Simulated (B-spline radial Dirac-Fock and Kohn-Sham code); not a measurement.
## Core-hole lifetimes of Cf⁷⁺

System: californium as Cf⁷⁺ in the configuration [Rn] 5f5.

The run's input, task.json:

```json
{"items": [{
  "Z": 98,
  "q": 7,
  "cfg": [[1, 0, 2], [2, 0, 2], [2, 1, 6], [3, 0, 2], [3, 1, 6], [3, 2, 10], [4, 0, 2], [4, 1, 6], [4, 2, 10], [4, 3, 14], [5, 0, 2], [5, 1, 6], [5, 2, 10], [5, 3, 5], [6, 0, 2], [6, 1, 6]],
  "A": 251,
  "rrms": 5.8435,
  "do": ["binding", "quiet", "decay"],
  "holes": ["K", "L1", "L2", "L3", "M1", "M2", "M3", "M4", "M5", "N1", "N2", "N3", "N4", "N5", "N6", "N7"]
}]}
```

Run with: `python xray_run.py task.json out`

Model: independent-particle rates on relativistic LDA orbitals of the hole state (multipoles up to L = 3, Coulomb Auger matrix elements, transition energies from Dirac-Fock). Program: a radial atomic solver.

Partial widths are in eV. Coster-Kronig decay leaves a hole in the same principal shell; its rates are the weakest part of the model, often 1.5 to 2.5 times too large and more for N holes. Holes without an open Auger channel, or with an unreliable SCF state, are not listed.

```tsv
hole	radiative	Auger	Coster-Kronig	total	fluorescence yield	lifetime (fs)
K	117	2.32	0	119	0.981	0.00552
L1	3.42	2.34	11.4	17.2	0.199	0.0383
L2	5.82	3.16	2.50	11.5	0.507	0.0573
L3	4.81	4.94	0	9.76	0.493	0.0675
M1	0.174	1.81	17.9	19.9	0.00875	0.0331
M2	0.183	1.91	13.6	15.7	0.0117	0.0421
M3	0.207	2.81	8.52	11.5	0.0180	0.0571
M4	0.273	3.83	0.122	4.23	0.0646	0.156
M5	0.251	4.13	0	4.38	0.0572	0.150
N1	0.0117	0.553	10.6	11.1	0.00105	0.0592
N2	0.0137	0.600	8.02	8.64	0.00159	0.0762
N3	0.00962	0.695	7.19	7.89	0.00122	0.0834
N4	0.00619	0.809	4.41	5.23	0.00118	0.126
N5	0.00470	0.916	4.76	5.68	0.000827	0.116
N6	0.000233	0.395	0	0.395	0.000588	1.67
N7	0.000208	0.456	0	0.456	0.000456	1.44
```

Values without a named source are computed, but for edge energies of neutral atoms, which are taken from tables.
